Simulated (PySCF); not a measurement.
Planning an EPR job on `NC(=O)[CH+][CH]C(F)=C(F)F` [radical].

Method: UKS B3LYP, pcH-1 on C F H N O, non-relativistic, mean-field spin-orbit, GIAO (PySCF 2.14.0). Geometry: GFN2-xTB. Work: unrestricted SCF, g, hyperfine, density and orbital grids written, density fitting. The command runs a driver script over a list of jobs; the input below is this job's line of settings and its coordinates in Å.

Command:
```bash
OMP_NUM_THREADS=1 python probes_run.py task.json out
```

Input:
```
{"job": {"kind": "epr", "basis": "pcH-1"}, "charge": 1, "multiplicity": 2}
N      2.983015     0.578471     0.085992
C      1.946859    -0.196616    -0.223344
O      2.022848    -1.292048    -0.743807
C      0.599694     0.364483     0.128602
C     -0.525934    -0.337849    -0.140088
C     -1.830694     0.150030     0.166846
F     -1.949458     1.336701     0.739067
C     -2.995974    -0.539339    -0.094450
F     -4.174556    -0.101562     0.188804
F     -3.002931    -1.708221    -0.650736
H      3.916684     0.242869    -0.119225
H      2.889567     1.480145     0.528156
H      0.575153     1.334242     0.609459
H     -0.454950    -1.311778    -0.611938
```

Hardware: one thread, Arm Neoverse V1 (aarch64), shared host. PySCF's memory limit was set to 1600 MB.

The basis has 290 functions.

**Question.** Estimate the wall time.

**Answer.** About 1.8 min. CPU seconds by part: SCF 62, spin–orbit mean field 3.4, g tensor 38, hyperfine 0.2.

**Question.** Estimate the peak memory.

**Answer.** About 1.1 GiB. Peak memory is the resident size of the whole Python process, interpreter and libraries included.

**Question.** At this speed, how long would 5000 such jobs take on 64 cores, one job a core?

**Answer.** 5000/64 gives 79 rounds of 1.8 min, about 2.4 h of wall time and 150 core-hours, if the jobs don't slow each other.

Other jobs ran on the host; a repeat could differ by tens of per cent or more.

The run converged: ⟨S²⟩ 0.768; g_iso 2.0101.
